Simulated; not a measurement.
Lr, 103 electrons, occupied as [Rn] 5f14 7p3 (not the ground configuration). Method: scalar-relativistic Kohn-Sham, PBE, spin-polarised, spherical densities, point nucleus; open shells are filled with parallel spins first (spin-orbit coupling, left out, can overturn this in heavy ions); computed with a radial shooting solver on a logarithmic mesh with Libxc functionals.

Local quantities along the radius. ELF = 1/(1 + alpha^2) is the electron localisation function; alpha = (tau - tau_W)/tau_unif compares the Pauli kinetic energy density with that of the uniform gas (summed over spins). tau is taken from the large components.

```
   r/bohr * ELF (the largest magnitude, 1, reaches the edge; | marks zero)
0.0005732 |                                                      *
0.0007958 |                                                      *
 0.001105 |                                                      *
 0.001533 |                                                      *
 0.002129 |                                                      *
 0.002955 |                                                      *
 0.004102 |                                                      *
 0.005695 |                                                    *
 0.007905 |                                               *
  0.01089 |                               *
  0.01511 |                  *
  0.02098 |                        *
  0.02912 |                                      *
  0.04043 |                                      *
  0.05612 |                     *
  0.07791 |                         *
   0.1082 |                                     *
   0.1501 |                     *
   0.2068 |                          *
    0.287 |                                     *
   0.3984 |                *
   0.5531 |                              *
   0.7678 |                              *
    1.066 |                         *
     1.48 |                            *
    2.054 |            *
    2.851 |   *
    3.927 |                                      *
    5.451 |                                        *
    7.567 |                   *
     10.5 |*
    14.58 *
```

On this mesh the ELF has minima near r = 0.015, 0.066, 0.18, 0.40, 1.1, 2.4 bohr, which separate the shells, and maxima near 0.034 (0.75), 0.11 (0.70), 0.29 (0.70), 0.65 (0.64), 1.5 (0.53), 4.6 (0.79).

Self-consistent cycle (total energy in hartree, residual of the potential): 1: -37545.56394, 2e+01; 2: -37550.86347, 8e+00; 3: -37549.62065, 2e+00; 4: -37548.86158, 2e-01; 5: -37548.87697, 5e-02; 6: -37548.88291, 2e-02; 7: -37548.88349, 2e-03; 8: -37548.88351, 7e-04; 9: -37548.88352, 4e-04; 10: -37548.88352, 5e-05; 11: -37548.88352, 1e-05; 12: -37548.88352, 7e-07; 13: -37548.88352, 8e-08; 14: -37548.88352, 1e-08.

Time and hardware: the calculation behind this took 0.43 s (wall time) on one thread (processor not recorded).
